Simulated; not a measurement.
CF₃O₂S, SMILES O=[S](=O)C(F)(F)F (connectivity only; charge and spin as stated), charge -1, multiplicity 1.

Geometry optimised at B3LYP-D3(BJ)/def2-SVPD. The spin state was assumed, not searched. The isomer is the one that the SMILES or the coordinates give; other isomers of the formula were not compared.

Two levels are set side by side: PBE/def2-SVPD and PBE0/def2-SVPD. Energy differences of separate SCF runs at the same geometry; the states with an electron removed or added have multiplicity 2. Differences are taken from unrounded values.

| quantity | PBE |
|---|---|
| vertical ionisation energy (eV) | 3.58 |
| vertical singlet–triplet gap (eV) | 3.78 |

### Question
These are the PBE values. What does PBE0 give? (Estimate from the structure and the level; the computed values follow.)

### Answer

```
quantity                           PBE0  PBE minus PBE0
---------------------------------  ----  --------------
vertical ionisation energy (eV)    3.91           -0.33
vertical singlet–triplet gap (eV)  4.01           -0.23
```
